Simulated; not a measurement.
Cost and result up the ladder for trans-Fe(SiCl3)2(CO)4 (FeSi2C4Cl6O4) (17 atoms). The state is a singlet with charge 0. Geometry: PBE-D4/def2-SVP.

```xyz
17

C    -0.2254    1.7501   -0.3608
C     0.2191   -1.7563    0.3578
C    -0.6516   -0.4208   -1.6290
C     0.6550    0.4083    1.6287
Cl   -3.6763    0.0216   -0.4623
Cl   -2.5039   -1.6464    2.1778
Cl   -2.4380    1.6792    2.1452
Cl    2.5054    1.6774   -2.1456
Cl    3.6774   -0.0359    0.4642
Cl    2.4443   -1.6492   -2.1722
Fe    0.0001   -0.0027   -0.0005
O    -0.3713    2.8683   -0.5941
O     0.3577   -2.8763    0.5871
O    -1.0648   -0.6904   -2.6696
O     1.0705    0.6651    2.6716
Si   -2.1337   -0.0048    0.9432
Si    2.1354    0.0126   -0.9415
```

The program on 2 threads of AMD EPYC 7R13 on a shared host and a share (18 GiB) of an NVIDIA H100 80GB HBM3. Times are rough, and most runs start from the orbitals of an earlier one. PBE0-D4/def2-TZVP serves as the yardstick here, not as an exact answer. Differences are given only for rows in sets of like size (and for xTB, whose basis is part of the method), since another set adds its own error. Binding counts from free atoms at the same level (C triplet, Cl doublet, Fe quintet, O triplet, Si triplet; other spins of the atoms weren't run), without zero-point energy or a counterpoise term.

Correlated methods freeze 53 core orbitals; core or outer-core shells of Fe are correlated, in sets that lack core-valence functions. The rows differ in basis, and correlated rows in double-zeta sets carry the largest basis error. Single mean-field runs in def2-TZVP are fitted with def2-universal-jkfit. No other spin state of charge 0 was run. Another isomer (singlet) lies 0.14 eV lower at PBE-D4/def2-SVP; other spin states weren't run for this one.

Correlated methods converge slowly with the basis, most of all in double-zeta sets.

| level | functions | wall time | binding energy per atom (eV) | difference from PBE0-D4/def2-TZVP (eV) | remarks |
| --- | --- | --- | --- | --- | --- |
| PBE0-D4/def2-SVP | 287 | 2.3 s | 4.66 | – | – |
| PBE-D4/def2-SVP | 287 | 2.7 s | 5.03 | – | – |
| HF/def2-TZVP | 589 | 2.9 s | 2.64 | -2.00 | – |
| PBE-D4/def2-TZVP (with forces) | 589 | 3.8 s | 4.96 | 0.32 | – |
| r2SCAN-D4/def2-TZVP | 589 | 3.9 s | 4.74 | 0.11 | – |
| PBE0-D4/def2-TZVP | 589 | 4.1 s | 4.64 | 0.00 | – |
| MP2/def2-TZVP | 589 | 7 s | 4.86 | 0.22 | test for broken spin undecided |
| CCSD(T)/def2-SVP | 287 | 17 s | 4.31 | – | test for broken spin undecided |
